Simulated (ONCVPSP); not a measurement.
## PBE ONCV dataset for protactinium (Pa), scalar-relativistic all-electron reference.

* Element: Pa
* Generator: ONCVPSP 4.0.1
* Type: optimised norm-conserving Vanderbilt (ONCV)
* Functional: PBE
* Relativity: scalar-relativistic
* Frozen core: [Xe] 4f14 5d10 6s2
* Valence charge: 11
* Reference configuration: 5f2 6p6 6d1 7s2
* Partial waves: 7s: rc 3.45 bohr, ncon 4, nbas 7, qcut 1.9 1/bohr, 2 projectors, debl 3.9 Ha; 6p: rc 1.85 bohr, ncon 3, nbas 6, qcut 4 1/bohr, 2 projectors, debl 3.8 Ha; 6d: rc 4.00 bohr, ncon 3, nbas 7, qcut 3.5 1/bohr, 1 projector; 5f: rc 2.00 bohr, ncon 5, nbas 9, qcut 7.8 1/bohr, 2 projectors, debl 3.5 Ha
* Local potential: polynomial inside 1.80 bohr (lpopt 5, dvloc0 3 Ha)
* Core correction: polynomial model core, fcfact 0.25

All-electron outer shells of the reference configuration (PBE, scalar-relativistic, ld1.x):

| shell | level (eV) | outermost node (bohr) | outermost maximum (bohr) |
| --- | --- | --- | --- |
| 6s | -45.67 | 0.80 | 1.39 |
| 6p | -22.40 | 0.91 | 1.65 |
| 7s | -4.16 | 1.79 | 3.54 |
| 6d | -2.37 | 1.10 | 2.46 |
| 5f | -2.35 | 0.45 | 1.11 |

Task: Does the generator finish with these settings?

Result: No. ONCVPSP 4.0.1 stopped with "ERROR pspot: first pseudo wave function has node, program will stop": the optimised pseudo-wave of the first projector has a node, so the radial equation cannot be inverted for a potential. It happened in the s channel.

Timing: the ONCVPSP run behind this lasted 0.72 s of wall time on one thread (processor not recorded).
